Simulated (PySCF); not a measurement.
Q: Give a PBE0-D3(BJ)/def2-SVP geometry of RuCp(CO)2(OH), `[O+]#[C-]->[Ru+]1234([OH])(<-[C-]#[O+])<-[cH]5[cH]->1[cH]->2[cH-]->3[cH]->45`. (Singlet state.)

A: 
```xyz
17
C7H6O3Ru angstrom
Ru    -0.021    0.049   -0.618
C      0.942   -0.916    1.195
C     -0.445   -1.204    1.245
C     -1.170    0.012    1.337
C     -0.210    1.084    1.349
C      1.087    0.515    1.261
H      1.748   -1.644    1.128
H     -0.885   -2.193    1.129
H     -2.252    0.110    1.396
H     -0.436    2.145    1.438
H      2.028    1.063    1.276
C      1.429    0.196   -1.761
O      2.362    0.307   -2.419
C     -0.994    1.287   -1.595
O     -1.599    2.089   -2.148
O     -0.801   -1.533   -1.604
H     -0.815   -1.368   -2.551
```

Any rigid rotation of these coordinates is as good. Atoms count from 1 in this order. The C–C distances run from 1.418 Å (C2–C3) to 1.439 Å (C2–C6), a spread of 0.021 Å. O16 (oxygen bonded to Ru and H) is bent (angle 110.7°). The C–Ru distances run from 1.852 Å (Ru1–C14) to 2.285 Å (Ru1–C3), a spread of 0.433 Å. Ru1 (ruthenium bonded to 7 C and O) has angles from 36.3° to 158.4°.

Bonds between heavy atoms (Å): Ru1–C2 2.268, Ru1–C3 2.285, Ru1–C4 2.267, Ru1–C5 2.230, Ru1–C6 2.230, Ru1–C12 1.852, Ru1–C14 1.852, Ru1–O16 2.020, C2–C3 1.418, C2–C6 1.439, C3–C4 1.418, C4–C5 1.439, C5–C6 1.419, C12–O13 1.147, C14–O15 1.147.

The calculation used PBE0-D3(BJ)/def2-SVP geometry optimisation, gas phase, def2 core potentials past Kr (PySCF 2.14.0).

Whether it is a minimum is left open (no frequencies). Torsions: Ru1–C2–C3–Ru1 0°, Ru1–C2–C6–Ru1 0°, Ru1–C3–C4–Ru1 0°, Ru1–C4–C5–Ru1 0°, Ru1–C5–C6–Ru1 0°.

Timing: the PBE0-D3(BJ)/def2-SVP geometry optimisation behind this (17 atoms in its input) took 10 min of wall time on one thread of Arm Neoverse V1, with a peak memory of 0.97 GiB. The host was shared, so the time is rough.
